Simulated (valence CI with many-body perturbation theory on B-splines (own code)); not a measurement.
E1 transitions of Cf⁹²⁺

Method: valence CI with perturbative core correlation (CI+MBPT): four valence electrons over a frozen Dirac-Fock core [He], a basis of 11 s, 11 p, 10 d, 8 f, 5 g, 2 h functions for each j, with the one-electron correlation potential Σ1 (screened to all orders), the two-electron term Σ2, the three-electron term Σ3, Breit, model QED; selected single and double excitations, second order for the rest, scaled by the run's own slope (own B-spline code, finite nucleus).

No measured spectrum was set against this ion. As an estimate, large intervals hold to a few tenths of a per cent, small ones and those within an open d or f shell to about a per cent. Among the levels kept, up to 990 cm⁻¹ of a level comes from second order outside the variational space, and about a tenth of that is noise between levels of different J, which matters for small intervals.

Lines 1 to 50 of 583 in falling wavelength, among levels below 246800 × 10³ cm⁻¹, chosen from the strongest by gf and those to the six lowest levels. Wavelengths and rates use the calculated energies. Electric multipoles are in the length gauge, E1 and E2 with the static RPA response of the core. Weak lines are less certain than strong ones. Lines between different terms over intervals too small for the method are left out, as are lines whose strength nearly cancels. The highest levels of a list are the least certain.

Levels are named by their leading jj configuration (3d3/2^4 stands for four electrons in 3d with j = 3/2), which in mixed levels can hold well under half, so a name can repeat and another be missing. Letters in brackets count levels of one name in rising energy.

```tsv
λ vac (nm)	Upper	Lower	A (s⁻¹)	log gf	Branch %
14.86	(2s 2p1/2^2 4f7/2) J=3	(2s 2p1/2^2 4d5/2) J=2	7.12e+09	-0.78	0.0
14.14	(2s^2 2p1/2 4f7/2) J=4	(2s^2 2p1/2 4d5/2) J=3	8.46e+09	-0.64	0.0
14.00	(2s 2p1/2^2 4f7/2) J=4	(2s 2p1/2^2 4d5/2) J=3	8.93e+09	-0.63	0.0
13.91	(2s^2 2p1/2 4f7/2) J=3	(2s^2 2p1/2 4d5/2) J=2	8.53e+09	-0.76	0.0
7.266	(2s^2 2p1/2 4f5/2) J=2	(2s^2 2p3/2 3d5/2) J=1	1.85e+10	-1.14	0.0
6.845	(2s 2p1/2^2 4f5/2) J=3	(2s 2p1/2 2p3/2 3d5/2) J=2 [c]	2.50e+10	-0.91	0.0
6.829	(2s 2p1/2^2 4f5/2) J=2	(2s 2p1/2^2 4d3/2) J=1	6.15e+10	-0.67	0.0
6.725	(2s^2 2p1/2 4f5/2) J=2	(2s^2 2p1/2 4d3/2) J=1	3.10e+10	-0.98	0.0
6.605	(2s^2 2p1/2 4f5/2) J=3	(2s^2 2p1/2 4d3/2) J=2	6.23e+10	-0.54	0.0
6.582	(2s 2p1/2^2 4f5/2) J=3	(2s 2p1/2^2 4d3/2) J=2	3.82e+10	-0.76	0.0
6.233	(2s^2 2p1/2 4f5/2) J=3	(2s 2p1/2 2p3/2 3p3/2) J=2 [d]	1.65e+10	-1.17	0.0
6.227	(2s 2p1/2^2 4d5/2) J=3	(2s 2p1/2^2 4p3/2) J=2	1.60e+11	-0.19	0.0
6.116	(2s^2 2p1/2 4d5/2) J=2	(2s^2 2p1/2 4p3/2) J=1	1.49e+11	-0.38	0.0
6.108	(2s^2 2p1/2 4d5/2) J=3	(2s^2 2p1/2 4p3/2) J=2	1.68e+11	-0.18	0.0
6.073	(2s 2p1/2^2 4d5/2) J=2	(2s 2p1/2^2 4p3/2) J=1	1.56e+11	-0.36	0.0
5.602	(2s 2p1/2 2p3/2 3p1/2) J=2 [b]	(2s 2p1/2 2p3/2 3s) J=3	3.20e+10	-1.12	0.0
3.257	(2s 2p1/2 2p3/2^2) J=2 [a]	(2s^2 2p3/2^2) J=2	5.46e+09	-2.36	0.0
2.914	(2s 2p1/2 2p3/2^2) J=3	(2s^2 2p3/2^2) J=2	2.59e+10	-1.64	0.0
2.772	(2s 2p1/2^2 3d5/2) J=3	(2s^2 2p1/2 3d5/2) J=2	2.21e+11	-0.75	0.0
2.770	(2p1/2^2 2p3/2 3d5/2) J=1	(2p1/2^2 2p3/2 3p3/2) J=0	2.28e+11	-1.10	0.0
2.747	(2p1/2^2 2p3/2 3d5/2) J=4	(2s 2p1/2 2p3/2 3d5/2) J=3 [c]	2.20e+11	-0.65	0.1
2.717	(2s 2p1/2 2p3/2 3d5/2) J=2 [d]	(2s^2 2p3/2 3d5/2) J=1	1.27e+11	-1.15	0.0
2.697	(2p1/2^2 2p3/2 3d5/2) J=3	(2p1/2^2 2p3/2 3p3/2) J=2	3.40e+11	-0.59	0.0
2.686	(2s 2p1/2 2p3/2 3d5/2) J=4 [c]	(2s^2 2p3/2 3d5/2) J=3	8.37e+10	-1.09	0.0
2.658	(2s 2p1/2 2p3/2 3d5/2) J=3 [d]	(2s^2 2p1/2 4d3/2) J=2	8.95e+10	-1.18	0.0
2.628	(2s 2p1/2 2p3/2 3d5/2) J=3 [b]	(2s 2p1/2 2p3/2 3p3/2) J=3 [b]	1.99e+11	-0.84	0.0
2.609	(2s 2p1/2 2p3/2 3d5/2) J=4 [b]	(2s 2p1/2 2p3/2 3p3/2) J=3 [b]	3.70e+11	-0.47	0.0
2.596	(2s 2p1/2^2 2p3/2) J=2	(2s^2 2p1/2 2p3/2) J=2	3.18e+10	-1.79	44.2
2.596	(2s 2p1/2 2p3/2 3d5/2) J=4 [a]	(2s 2p1/2 2p3/2 3p3/2) J=3 [a]	4.97e+11	-0.34	0.3
2.596	(2s 2p1/2 2p3/2 3d5/2) J=3 [d]	(2s 2p1/2 2p3/2 3p3/2) J=2 [d]	3.20e+11	-0.65	0.0
2.593	(2s 2p1/2 2p3/2 3d5/2) J=2 [b]	(2s 2p1/2 2p3/2 3p3/2) J=1 [b]	1.44e+11	-1.14	0.0
2.583	(2s 2p1/2 2p3/2 3d5/2) J=3 [a]	(2s 2p1/2 2p3/2 3p3/2) J=2 [a]	3.54e+11	-0.61	0.0
2.581	(2s 2p1/2 2p3/2 3d5/2) J=5	(2s 2p1/2 2p3/2 3p3/2) J=4	4.78e+11	-0.28	30.1
2.576	(2s 2p1/2 2p3/2 3d5/2) J=1 [a]	(2s 2p1/2 2p3/2 3p3/2) J=0 [a]	2.14e+11	-1.20	0.0
2.571	(2s^2 2p3/2 3d5/2) J=3	(2s^2 2p3/2 3p3/2) J=2	4.29e+11	-0.53	0.0
2.568	(2s 2p1/2^2 3d5/2) J=3	(2s 2p1/2^2 3p3/2) J=2	2.84e+11	-0.71	0.0
2.564	(2s 2p1/2 2p3/2 3d5/2) J=1 [c]	(2s 2p1/2 2p3/2 3p3/2) J=0 [b]	2.53e+11	-1.13	0.0
2.557	(2s^2 2p1/2 3d5/2) J=3	(2s^2 2p1/2 3p3/2) J=2	5.27e+11	-0.44	0.0
2.556	(2s 2p1/2^2 3d5/2) J=2	(2s 2p1/2^2 3p3/2) J=1	4.91e+11	-0.62	0.0
2.547	(2p1/2^2 2p3/2 3d5/2) J=4	(2p1/2^2 2p3/2 3p3/2) J=3	3.04e+11	-0.57	0.1
2.540	(2s^2 2p3/2 3d5/2) J=4	(2s^2 2p3/2 3p3/2) J=3	5.65e+11	-0.31	10.6
2.539	(2s 2p1/2 2p3/2 3d5/2) J=3 [b]	(2s 2p1/2 2p3/2 3p3/2) J=2 [b]	2.31e+11	-0.81	0.0
2.538	(2p1/2^2 2p3/2 3d5/2) J=2	(2p1/2^2 2p3/2 3p3/2) J=1	3.36e+11	-0.79	0.0
2.531	(2s^2 2p1/2 3d5/2) J=2	(2s^2 2p1/2 3p3/2) J=1	5.03e+11	-0.62	0.0
2.526	(2s 2p1/2 2p3/2 3d5/2) J=4 [c]	(2s 2p1/2 2p3/2 3p3/2) J=3 [c]	4.44e+11	-0.42	0.0
2.525	(2p1/2^2 2p3/2 3p3/2) J=2	(2s 2p1/2 2p3/2 3p3/2) J=1 [d]	1.60e+11	-1.12	0.0
2.520	(2s 2p1/2 2p3/2 3d5/2) J=3 [c]	(2s 2p1/2 2p3/2 3p3/2) J=2 [c]	3.42e+11	-0.64	0.0
2.518	(2s 2p1/2^2 2p3/2) J=2	(2s^2 2p1/2 2p3/2) J=1	3.65e+10	-1.76	50.7
2.501	(2s 2p1/2 2p3/2 3d5/2) J=1 [b]	(2s 2p1/2 2p3/2 3p3/2) J=1 [b]	2.54e+11	-1.15	0.0
2.493	(2s 2p1/2 2p3/2 3d5/2) J=2 [a]	(2s 2p1/2 2p3/2 3p3/2) J=1 [a]	3.50e+11	-0.79	0.0
```

How does gf follow from A for the line at 5.602 nm?

gf = 1.4992 × (2J+1)_upper × A / σ², with σ = 1785063 cm⁻¹ and 2J+1 = 5: gf = 0.0754.

Cost: the calculation behind this took 94 s of wall time on one thread of Arm Neoverse V1. The host was shared with other jobs, which can slow a run.
